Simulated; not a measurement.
Isolated molecules relaxed with PBE0-D4/def2-TZVP; ΔE leaves out vibrations. CCSD(T)/CBS is the MP2 limit (def2-TZVPP, def2-QZVPP) plus CCSD(T) − MP2 in def2-TZVPP, frozen cores. Functionals use def2-TZVPP. B3LYP here is the variant with VWN-RPA as its local correlation; programs differ in this. For Sc outer-core shells are correlated without core-valence functions, which leaves a few kJ/mol of doubt a bond. Scalar relativity is left out up to krypton. One conformer a species, not always the lowest.

`C[O][Sc]([Cl])[Cl]` + `NC(N)N` → `[NH2][Sc]([Cl])[Cl]` + `COC(N)N`  (formal exchange of groups at the Sc–O bond)

```tsv
level	ΔE (kJ/mol)
PBE-D4	55.7
B3LYP-D4	56.6
r2SCAN	54.9
MP2/CBS(def2)	63.1
```

**Question.** What does CCSD(T)/CBS give? (An estimate is asked.)

**Answer.** The program gave: +60.3 kJ/mol. The listed levels differ from it by -4.6, -3.7, -5.4, 2.8 kJ/mol.

Largest T1 diagnostic among the species: 0.015.

CCSD(T)/CBS has its own doubt, a few kJ/mol and more with outer-core shells, so smaller differences from it don't rank the levels.

Wall times of runs on species here (6 to 13 atoms): PBE-D4/def2-TZVPP single point (4 runs), 1.8 to 3.3 s each; PBE0-D4/def2-TZVP vibrational analysis (3 runs), 1.9 to 2.5 min each. They ran on 2 to 4 threads of various AMD EPYC, Arm Neoverse and Intel Xeon processors (where recorded). Some hosts were shared, and the program was a development build.
